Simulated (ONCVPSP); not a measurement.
# revPBE ONCV dataset for U (Z = 92), scalar-relativistic all-electron reference.

```
Element                 : U (Z = 92)
Generator               : ONCVPSP 4.0.1
Type                    : optimised norm-conserving Vanderbilt (ONCV)
Functional              : revPBE
Relativity              : scalar-relativistic
Frozen core             : [Xe] 4f14 5d10 6s2
Valence charge          : 12
Reference configuration : 5f3 6p6 6d1 7s2
Partial waves           : 7s: rc 3.00 bohr, ncon 4, nbas 8, qcut 1.9 1/bohr, 2 projectors, debl 3.6 Ha; 6p: rc 2.75 bohr, ncon 4, nbas 8, qcut 4.5 1/bohr, 2 projectors, debl 3.7 Ha; 6d: rc 4.00 bohr, ncon 3, nbas 8, qcut 4.3 1/bohr, 2 projectors, debl 1.3 Ha; 5f: rc 1.35 bohr, ncon 4, nbas 8, qcut 7.6 1/bohr, 2 projectors, debl 3.8 Ha
Local potential         : polynomial inside 0.85 bohr (lpopt 5, dvloc0 3 Ha)
Core correction         : Teter function, fcfact 2.5, rcfact 1.05
```

All-electron outer shells of the reference configuration (revPBE, scalar-relativistic, ld1.x):

| shell | level (eV) | outermost node (bohr) | outermost maximum (bohr) |
| --- | --- | --- | --- |
| 6s | -47.83 | 0.78 | 1.35 |
| 6p | -23.22 | 0.89 | 1.61 |
| 7s | -4.18 | 1.75 | 3.50 |
| 5f | -3.32 | 0.44 | 1.05 |
| 6d | -2.28 | 1.07 | 2.41 |

Question: Estimate the cutoffs (Ha) at which the residual kinetic energy of the hardest occupied pseudo-wave falls to 1 and 0.1 mHa per electron.

Answer: 138 Ha and 159 Ha.

Question: Does the potential have ghost states?

Answer: Ghosts flagged at negative energy: s at -542.8 eV, s at -102.2 eV, p at -199.4 eV, d at -51.6 eV; GHOST(+) flagged for s at 97.5 eV. A true bound ghost makes a file unfit for plane-wave use.

Question: Which valence shell sets the plane-wave cutoff?

Answer: 5f: 138 Ha for 1 mHa per electron, against 5 Ha for 6p.

Its largest configuration-test error is -106 meV (5f3 6p5 6d1 7s2). 1 of 4 tests not solved or not reliable.

The ONCVPSP run behind this needed 15 s on one thread (processor not recorded). Command: `oncvpsp.x < U.dat > U.out`.
